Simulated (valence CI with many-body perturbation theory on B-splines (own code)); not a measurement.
**Sensitivity of CI+MBPT for Lv43+**

Computed by configuration interaction combined with many-body perturbation theory (CI+MBPT): five valence electrons over a frozen Dirac-Fock core [Xe] 4f14, a basis of 6 s, 6 p, 5 d, 5 f, 1 g functions for each j, with the one-electron correlation potential Σ1 (screened to all orders), the two-electron term Σ2, the three-electron term Σ3, Breit, model QED; selected single and double excitations, second order for the rest, scaled by the run's own slope (own B-spline code, finite nucleus).

No measured spectrum was set against this ion. As an estimate, large intervals hold to a few tenths of a per cent, small ones and those within an open d or f shell to about a per cent. Only levels of the ground parity were solved; by the run's estimate the other parity begins above the list, which can be wrong where configurations are misplaced. The start configuration was taken from a lighter ion of the sequence.

The reference run has the lowest level (5d3/2^4 5d5/2) J=5/2 and an ionisation energy of 1650.27 eV. Its largest variational space holds 9999 state functions.

Levels are named by their leading jj configuration (3d3/2^4 stands for four electrons in 3d with j = 3/2), which in mixed levels can hold well under half, so a name can repeat and another be missing. Letters in brackets count levels of one name in rising energy.

Changed runs:
A. lowest core n in screening and Σ2 4 → 1
B. QED terms on → off
C. scale of Σ1 1 → 0.9
D. scale of Σ2 1 → -1 (bad on purpose)

Excitation energies of the reference run in cm⁻¹, and shifts in cm⁻¹:

```tsv
Level	Reference	A	B	C	D
(5d3/2^3 5d5/2^2) J=5/2 [a]	357859	+29	-778	-264	-4794
(5d3/2^3 5d5/2^2) J=7/2 [a]	389435	+14	-775	-264	-1873
(5d3/2^3 5d5/2^2) J=3/2 [a]	394056	+17	-776	-264	-4474
(5d3/2^3 5d5/2^2) J=11/2	397656	+17	-776	-264	+1360
(5d3/2^3 5d5/2^2) J=9/2	410389	+3.8	-778	-265	+746
(5d3/2^3 5d5/2^2) J=5/2 [b]	420378	+3.0	-781	-265	-1643
(5d3/2^3 5d5/2^2) J=7/2 [b]	431411	-6.2	-778	-265	+478
(5d3/2^3 5d5/2^2) J=1/2	432648	-3.9	-789	-268	-2441
(5d3/2^3 5d5/2^2) J=3/2 [b]	482741	-9.0	-789	-267	-3916
(5d3/2^2 5d5/2^3) J=5/2 [a]	743509	+54	-1551	-526	-9677
(5d3/2^2 5d5/2^3) J=7/2 [a]	769599	+39	-1554	-527	-6344
(5d3/2^2 5d5/2^3) J=11/2	774876	+43	-1554	-528	-3092
Ionisation energy (eV)	1650.27	-0.0082	-0.036	-0.24	-5.23
```

Timing: 5 timed runs behind this took 1.9 to 2.9 min of wall time each (median 1.9 min), on one thread of Intel Xeon Platinum 8259CL (Skylake/Cascade Lake). The hosts were shared, so the times are rough.
